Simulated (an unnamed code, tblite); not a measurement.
Removing an electron: cis-NiI2(PMe2H)2 (C4H14I2NiP2). Charge 0, multiplicity 1. Geometry: r2SCAN-D4/def2-SVP. The unnamed code, gas phase; energy differences of separate SCF runs; the oxidised species was run as a doublet alone.

Cartesian coordinates in Å:
```
Ni -0.981 0.055 0.830
I -2.591 1.904 1.494
I -1.928 -1.598 2.512
P 0.411 -1.483 0.325
C 1.612 -1.994 1.609
C -0.219 -3.051 -0.380
H 1.324 -1.117 -0.712
H 2.129 -1.106 2.000
H 2.352 -2.692 1.185
H 1.065 -2.471 2.434
H -0.816 -3.568 0.384
H -0.868 -2.831 -1.240
H 0.620 -3.685 -0.706
P -0.197 1.447 -0.585
C -1.293 2.070 -1.913
C 0.646 2.937 0.065
H 0.858 0.918 -1.392
H -1.762 1.220 -2.430
H -0.713 2.665 -2.636
H -2.085 2.683 -1.461
H -0.094 3.559 0.589
H 1.419 2.634 0.786
H 1.111 3.503 -0.756
```

In the def2 sets I takes a core potential; there is no spin–orbit coupling. The xTB rows come from tblite. HOMO above LUMO, or a gap near zero within one spin, warns that the state may not be the lowest or that an electron is smeared out. The order of the spin states hangs on the level: the triplet lies 0.16 eV below the singlet at PBE0-D4/def2-TZVP, but 0.37 eV above it at PBE-D4/def2-TZVP.

| level | −HOMO (eV) | vertical IE (eV) | −LUMO (eV) | HOMO–LUMO gap (eV) | remarks |
| --- | --- | --- | --- | --- | --- |
| GFN1-xTB | 9.65 | 12.26 | 7.69 | 1.96 | – |
| GFN2-xTB | 10.22 | 12.46 | 8.63 | 1.59 | – |
| PBE0-D4/def2-TZVP | 5.85 | 7.43 | 2.01 | 3.84 | restricted SCF unstable in HF (singlet) |

(1) Estimate the rows for PBE-D4/def2-TZVP, r2SCAN-D4/def2-TZVP.

Results:

(1) 
```
              level  −HOMO (eV)  vertical IE (eV)  −LUMO (eV)  HOMO–LUMO gap (eV)                                                                              remarks
   PBE-D4/def2-TZVP        4.91              7.21        3.00                1.91  gap within one spin near zero (+1 doublet), restricted SCF unstable in HF (singlet)
r2SCAN-D4/def2-TZVP        5.11              7.33        2.92                2.18  gap within one spin near zero (+1 doublet), restricted SCF unstable in HF (singlet)
```

Relaxing the oxidised species (r2SCAN-D4/def2-SVP) changes its energy by -0.36 eV at PBE-D4/def2-TZVP, so the adiabatic ionisation energy to this nearest minimum is 6.85 eV. On the way I2–I3 forms. At PBE0-D4/def2-TZVP it is 6.94 eV. In the charge 1 doublet, I2 and I3 lie 3.16 Å apart (atoms count from 1), so these atoms are partly bonded to each other.   Raw xTB energy differences between charge states are shifted by several eV; the methods need an empirical correction for them.

Wall-clock times with 23 atoms in the input: PBE-D4/def2-TZVP single point in the unnamed code (3 runs), 26 to 81 s each on 6 threads; PBE0-D4/def2-TZVP single point in the unnamed code (2 runs), 52 s to 2.2 min each on 6 threads; r2SCAN-D4/def2-TZVP single point in the unnamed code (2 runs), 28 s to 3 min each on 6 threads. They ran on Intel Xeon at 2.5 GHz. The times give a sense of scale, and aren't a controlled comparison. The hosts were shared, so the times are rough. The unnamed code was a development build.
